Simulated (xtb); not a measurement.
xtb input (GFN2-xTB):

```bash
xtb mol.xyz --gfn 2 --ohess tight --chrg -1 --uhf 0
```
mol.xyz:
```
8

C      0.67694596    -1.10426348     0.02256091
C      1.12156185     0.27444622     0.04905951
C      0.04580104     1.11310453     0.00614979
N     -1.02523736     0.27129241    -0.04665991
N     -0.62739269    -1.02556751    -0.00732590
H      2.20797204     0.61122340     0.04412692
H     -0.04431642     2.22267819     0.02177749
H     -2.02483520     0.58199711    -0.05456310
```

Output:

```
           -------------------------------------------------
          |                Calculation Setup                |
           -------------------------------------------------

           -------------------------------------------------
          |                 G F N 2 - x T B                 |
           -------------------------------------------------

        Reference                      10.1021/acs.jctc.8b01176
      * Hamiltonian:
        H0-scaling (s, p, d)           1.850000    2.230000    2.230000
        zeta-weighting                 0.500000
      * Dispersion:
        s8                             2.700000
        a1                             0.520000
        a2                             5.000000
        s9                             5.000000
      * Repulsion:
        kExp                           1.500000    1.000000
        rExp                           1.000000
      * Coulomb:
        alpha                          2.000000
        third order                    shell-resolved
        anisotropic                    true
        a3                             3.000000
        a5                             4.000000
        cn-shift                       1.200000
        cn-exp                         4.000000
        max-rad                        5.000000

          ...................................................
          :                      SETUP                      :
          :.................................................:
          :  # basis functions                  23          :
          :  # atomic orbitals                  23          :
          :  # shells                           13          :
          :  # electrons                        26          :
          :  max. iterations                   250          :
          :  Hamiltonian                  GFN2-xTB          :
          :  restarted?                      false          :
          :  GBSA solvation                  false          :
          :  PC potential                    false          :
          :  electronic temp.          300.0000000     K    :
          :  accuracy                    1.0000000          :
          :  -> integral cutoff          0.2500000E+02      :
          :  -> integral neglect         0.1000000E-07      :
          :  -> SCF convergence          0.1000000E-05 Eh   :
          :  -> wf. convergence          0.1000000E-03 e    :
          :  Broyden damping             0.4000000          :
          :  net charge                         -1          :
          :  unpaired electrons                  0          :
          ...................................................

 iter      E             dE          RMSdq      gap      omega  full diag
   1    -13.9018621 -0.139019E+02  0.482E+00    4.42       0.0  T
   2    -13.9843205 -0.824584E-01  0.451E+00    1.64       1.0  T
   3    -14.0193314 -0.350108E-01  0.265E+00    2.45       1.0  T
   4    -14.0156048  0.372659E-02  0.100E+00    2.76       1.0  T
   5    -14.0208631 -0.525831E-02  0.212E-01    2.76       1.0  T
   6    -14.0208906 -0.275510E-04  0.123E-01    2.76       1.0  T
[...]
   center of mass at/Å    :       -0.0101810      -0.0523921       0.0008691
  moments of inertia/u·Å² :        0.5079872E+02   0.5217187E+02   0.1029704E+03
rotational constants/cm⁻¹ :        0.3318515E+00   0.3231173E+00   0.1637134E+00

 * 5 selected distances

     #   Z          #   Z                                           value/Å
     2   6 C        3   6 C                                       1.3653711 (max)
     3   6 C        4   7 N                                       1.3637254
Molecule has the following symmetry elements: (sigma)
It seems to be the Cs point group
     2   6 C        6   1 H                                       1.0896430
     3   6 C        7   1 H                                       1.0872302
     4   7 N        8   1 H                                       1.0144101 (min)

 * 4 distinct bonds (by element types)

   Z      Z             #   av. dist./Å        max./Å        min./Å
   1 H    6 C           2     1.0884366     1.0896430     1.0872302
   6 C    6 C           1     1.3653711     1.3653711     1.3653711
   1 H    7 N           1     1.0144101     1.0144101     1.0144101
   6 C    7 N           1     1.3637254     1.3637254     1.3637254

           -------------------------------------------------
          |               Frequency Printout                |
           -------------------------------------------------
 projected vibrational frequencies (cm⁻¹)
eigval :       -0.00    -0.00    -0.00     0.00     0.00     0.00
eigval :      249.56   541.26   627.87   727.96   797.70   814.37
eigval :      829.19   901.47  1008.11  1088.68  1115.85  1258.64
eigval :     1266.46  1362.61  1476.08  2912.55  2945.57  3255.21
 reduced masses (amu)
   1: 12.36   2: 10.99   3: 11.29   4: 12.16   5: 11.29   6: 12.30   7:  5.53   8:  9.34
   9: 11.40  10:  3.37  11:  2.85  12: 11.45  13: 10.93  14: 12.06  15:  6.44  16:  3.31
  17:  6.90  18: 10.75  19:  9.03  20: 10.59  21: 11.38  22:  1.73  23:  1.93  24:  1.82
 IR intensities (km·mol⁻¹)
   1: 14.18   2:  1.52   3: 13.36   4: 23.54   5:  3.67   6: 17.45   7: 41.76   8:  7.64
   9:  3.37  10:  0.11  11:  0.01  12: 16.02  13: 24.86  14: 76.85  15:  5.74  16:  0.69
  17: 16.56  18: 32.15  19:  8.34  20: 37.73  21: 50.14  22:270.83  23:374.12  24:134.39
 Raman intensities (Ä⁴*amu⁻¹)
   1:  0.00   2:  0.00   3:  0.00   4:  0.00   5:  0.00   6:  0.00   7:  0.00   8:  0.00
   9:  0.00  10:  0.00  11:  0.00  12:  0.00  13:  0.00  14:  0.00  15:  0.00  16:  0.00
  17:  0.00  18:  0.00  19:  0.00  20:  0.00  21:  0.00  22:  0.00  23:  0.00  24:  0.00
 output can be read by thermo (or use thermo option).
 writing <g98.out> molden fake output.
 recommended (thermochemical) frequency scaling factor: 1.0
           -------------------------------------------------
          |             Thermodynamic Functions             |
           -------------------------------------------------

cs  symmetry found (for desy threshold:  0.10E+00) used in thermo

          ...................................................
          :                      SETUP                      :
          :.................................................:
          :  # frequencies                          18      :
          :  # imaginary freq.                       0      :
          :  linear?                             false      :
          :  only rotor calc.                    false      :
          :  symmetry                               cs      :
          :  rotational number                       1      :
          :  scaling factor                  1.0000000      :
          :  rotor cutoff                   50.0000000 cm⁻¹ :
          :  imag. cutoff                  -20.0000000 cm⁻¹ :
          :.................................................:

    mode    ω/cm⁻¹     T·S(HO)/kcal·mol⁻¹    T·S(FR)/kcal·mol⁻¹   T·S(vib)
   ------------------------------------------------------------------------
       1    249.56    -0.51689 ( 99.84%)    -0.57999 (  0.16%)    -0.51699
   ------------------------------------------------------------------------

   temp. (K)  partition function   enthalpy   heat capacity  entropy
                                   cal/mol     cal/K/mol   cal/K/mol   J/K/mol
 298.15  VIB   1.84                  836.157      8.517      4.016
         ROT  0.399E+05              888.752      2.981     24.034
         INT  0.734E+05             1724.909     11.498     28.051
         TR   0.531E+27             1481.254      4.968     38.510
         TOT                        3206.1633    16.4661    66.5609   278.4907

       T/K    H(0)-H(T)+PV         H(T)/Eh          T*S/Eh         G(T)/Eh
Note: The following floating-point exceptions are signalling: IEEE_UNDERFLOW_FLAG IEEE_DENORMAL
normal termination of xtb
   ------------------------------------------------------------------------
    298.15    0.510935E-02    0.579154E-01    0.316252E-01    0.262902E-01
   ------------------------------------------------------------------------

         :::::::::::::::::::::::::::::::::::::::::::::::::::::
         ::                  THERMODYNAMIC                  ::
         :::::::::::::::::::::::::::::::::::::::::::::::::::::
         :: total free energy         -13.832124825085 Eh   ::
         ::.................................................::
         :: total energy              -13.858414976978 Eh   ::
         :: zero point energy           0.052806025099 Eh   ::
         :: G(RRHO) w/o ZPVE           -0.026515873206 Eh   ::
         :: G(RRHO) contrib.            0.026290151893 Eh   ::
         :::::::::::::::::::::::::::::::::::::::::::::::::::::

optimized geometry written to: xtbopt.xyz

           -------------------------------------------------
          | TOTAL ENERGY              -13.858414976978 Eh   |
          | TOTAL ENTHALPY            -13.800499605449 Eh   |
          | TOTAL FREE ENERGY         -13.832124825085 Eh   |
          | GRADIENT NORM               0.000422881807 Eh/α |
          | HOMO-LUMO GAP               2.693174853254 eV   |
           -------------------------------------------------

------------------------------------------------------------------------
------------------------------------------------------------------------
 total:
 SCF:
 ANC optimizer:
 analytical hessian:
```

It need not be the lowest isomer of its formula. Whether it binds its extra electron was not tested at this geometry.
